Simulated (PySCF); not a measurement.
## Basis-set dependence of population analyses: `BNC(C)C`

Compound: C₃H₁₀BN.
Structure used (PBE0-D3(BJ)/def2-SVP), in Å, numbered top down from 1:
```xyz
15
C3H10BN angstrom
B      2.2703   -0.2366   -0.2358
N      0.9221   -0.2036   -0.5609
C     -0.1972    0.0833    0.3193
C     -0.9309    1.3427   -0.1275
C     -1.1352   -1.1139    0.4154
H      2.6054   -0.0067    0.9055
H      3.0763   -0.4946   -1.1005
H      0.6387   -0.3963   -1.5175
H      0.2402    0.2674    1.3140
H     -1.7620    1.5796    0.5538
H     -1.3543    1.2119   -1.1377
H     -0.2475    2.2039   -0.1555
H     -1.5742   -1.3480   -0.5691
H     -1.9651   -0.9114    1.1092
H     -0.5970   -2.0059    0.7679
```

PBE0 throughout (PySCF), one geometry, spherical d and f functions. Geometry: PBE0-D3(BJ)/def2-SVP, one conformer, isolated molecule. Atoms taken as equivalent share a column and are averaged. The first 7 of 8 kinds of atom are listed.

Mulliken charges (e):

```
        basis  functions      B1      N2      C3   C4/C5   H6/H7      H8      H9
       STO-3G         35  +0.140  -0.361  +0.029  -0.234  -0.066  +0.204  +0.097
        6-31G         65  +0.206  -0.623  -0.036  -0.471  -0.057  +0.323  +0.186
     pcSseg-0         65  +0.174  -0.733  -0.252  -0.573  -0.008  +0.327  +0.266
       6-31G*         90  +0.048  -0.489  -0.022  -0.520  -0.034  +0.335  +0.182
      cc-pVDZ        120  -0.102  -0.003  -0.095  -0.039  -0.055  +0.092  +0.040
     def2-SVP        120  -0.061  -0.129  -0.065  -0.042  -0.047  +0.132  +0.045
     pcSseg-1        135  +0.118  -0.462  -0.147  -0.226  -0.033  +0.196  +0.128
6-311+G(2d,p)        195  +0.002  -0.086  -0.066  -0.520  -0.029  +0.232  +0.112
  aug-cc-pVDZ        205  -1.316  +0.073  -0.199  +0.793  +0.546  -0.044  -0.429
    def2-TZVP        215  -0.083  -0.258  +0.059  -0.367  -0.011  +0.214  +0.095
     IGLO-III        275  +0.210  -0.352  +0.004  -0.386  -0.085  +0.212  +0.135
      cc-pVTZ        290  -0.156  -0.085  +0.038  -0.285  -0.018  +0.141  +0.092
     pcSseg-2        320  +0.359  -0.566  +0.198  -0.073  -0.103  +0.142  +0.022
```

IAO charges (e):

| basis | functions | B1 | N2 | C3 | C4/C5 | H6/H7 | H8 | H9 |
| --- | --- | --- | --- | --- | --- | --- | --- | --- |
| STO-3G | 35 | +0.003 | -0.312 | -0.043 | -0.396 | -0.015 | +0.217 | +0.143 |
| 6-31G | 65 | -0.052 | -0.348 | +0.006 | -0.437 | -0.004 | +0.259 | +0.148 |
| pcSseg-0 | 65 | -0.062 | -0.327 | -0.008 | -0.427 | -0.006 | +0.254 | +0.150 |
| 6-31G* | 90 | -0.029 | -0.354 | +0.019 | -0.418 | -0.011 | +0.254 | +0.141 |
| cc-pVDZ | 120 | -0.058 | -0.343 | +0.021 | -0.417 | -0.005 | +0.257 | +0.141 |
| def2-SVP | 120 | -0.049 | -0.338 | +0.020 | -0.407 | -0.010 | +0.254 | +0.138 |
| pcSseg-1 | 135 | -0.050 | -0.348 | +0.017 | -0.416 | -0.006 | +0.257 | +0.141 |
| 6-311+G(2d,p) | 195 | -0.050 | -0.357 | +0.017 | -0.429 | -0.006 | +0.264 | +0.144 |
| aug-cc-pVDZ | 205 | -0.056 | -0.353 | +0.019 | -0.428 | -0.005 | +0.263 | +0.143 |
| def2-TZVP | 215 | -0.048 | -0.357 | +0.018 | -0.430 | -0.006 | +0.263 | +0.143 |
| IGLO-III | 275 | -0.050 | -0.358 | +0.017 | -0.430 | -0.005 | +0.265 | +0.144 |
| cc-pVTZ | 290 | -0.050 | -0.356 | +0.018 | -0.431 | -0.006 | +0.264 | +0.144 |
| pcSseg-2 | 320 | -0.046 | -0.358 | +0.018 | -0.429 | -0.007 | +0.264 | +0.143 |

Hirshfeld charges (e):

| basis | functions | B1 | N2 | C3 | C4/C5 | H6/H7 | H8 | H9 |
| --- | --- | --- | --- | --- | --- | --- | --- | --- |
| STO-3G | 35 | +0.079 | -0.141 | +0.084 | -0.045 | -0.084 | +0.109 | +0.022 |
| 6-31G | 65 | +0.064 | -0.144 | +0.048 | -0.104 | -0.070 | +0.124 | +0.042 |
| pcSseg-0 | 65 | +0.069 | -0.132 | +0.055 | -0.107 | -0.076 | +0.120 | +0.037 |
| 6-31G* | 90 | +0.067 | -0.145 | +0.042 | -0.104 | -0.070 | +0.126 | +0.043 |
| cc-pVDZ | 120 | +0.071 | -0.137 | +0.040 | -0.114 | -0.073 | +0.127 | +0.044 |
| def2-SVP | 120 | +0.073 | -0.140 | +0.040 | -0.117 | -0.074 | +0.128 | +0.044 |
| pcSseg-1 | 135 | +0.084 | -0.151 | +0.034 | -0.119 | -0.072 | +0.125 | +0.045 |
| 6-311+G(2d,p) | 195 | +0.090 | -0.166 | +0.021 | -0.118 | -0.069 | +0.127 | +0.049 |
| aug-cc-pVDZ | 205 | +0.085 | -0.162 | +0.022 | -0.125 | -0.068 | +0.127 | +0.050 |
| def2-TZVP | 215 | +0.085 | -0.160 | +0.025 | -0.121 | -0.069 | +0.129 | +0.048 |
| IGLO-III | 275 | +0.086 | -0.163 | +0.023 | -0.125 | -0.068 | +0.128 | +0.049 |
| cc-pVTZ | 290 | +0.083 | -0.156 | +0.029 | -0.122 | -0.071 | +0.128 | +0.048 |
| pcSseg-2 | 320 | +0.088 | -0.163 | +0.023 | -0.126 | -0.068 | +0.128 | +0.049 |

Some averages cover members that differ in this geometry, most widely: H6/H7, Mulliken in aug-cc-pVDZ +0.392 to +0.700 e.

Q: Which scheme is steadiest as the basis changes?

A: Largest range over the bases for any column: IAO 0.07 e, Hirshfeld 0.08 e, Mulliken 1.68 e. IAO charges move least and Mulliken charges most, counted in e. Without the minimal STO-3G basis the ranges are IAO 0.03, Hirshfeld 0.03, Mulliken 1.68 e.

Q: How much do the charges still move between the two largest bases, cc-pVTZ and pcSseg-2?

A: At most, over all atoms: Mulliken 0.515 e, IAO 0.003 e, Hirshfeld 0.008 e.

Q: What do the same runs give for the total energy, the frontier levels and the dipole moment?

A: 
```
        basis  energy (Eh)  HOMO (eV)  LUMO (eV)  μ (D)
       STO-3G    -197.3126      -5.78       4.22   2.36
        6-31G    -199.6700      -7.62       0.88   2.26
     pcSseg-0    -199.2765      -7.92       0.67   2.35
       6-31G*    -199.7161      -7.59       0.89   2.19
      cc-pVDZ    -199.7310      -7.72       0.56   2.20
     def2-SVP    -199.5797      -7.79       0.53   2.25
     pcSseg-1    -199.6977      -7.86       0.38   2.18
6-311+G(2d,p)    -199.7792      -7.83       0.09   2.11
  aug-cc-pVDZ    -199.7427      -7.82      -0.11   2.10
    def2-TZVP    -199.7930      -7.83       0.25   2.12
     IGLO-III    -199.8007      -7.83       0.13   2.10
      cc-pVTZ    -199.7907      -7.82       0.32   2.13
     pcSseg-2    -199.7963      -7.85       0.17   2.10
```

The dipole is fixed by the density alone, so its range of 0.26 D shows that the density itself changes with the basis, not only its division among atoms.

Time and hardware: 13 timed runs behind this (inputs of 15 atoms) took 3.2 to 50 s of wall time each (median 16 s), on one thread of Arm Neoverse V1 or Arm Neoverse V2. Of these: PBE0/STO-3G NMR shielding, 3.2 s; PBE0/6-31G NMR shielding, 5.9 s; PBE0/cc-pVDZ NMR shielding, 11 s; PBE0/6-311+G(2d,p) NMR shielding, 20 s; PBE0/IGLO-III NMR shielding, 35 s; PBE0/pcSseg-2 NMR shielding, 50 s. This isn't a like-for-like benchmark. The hosts were shared with other jobs, which can slow a run.
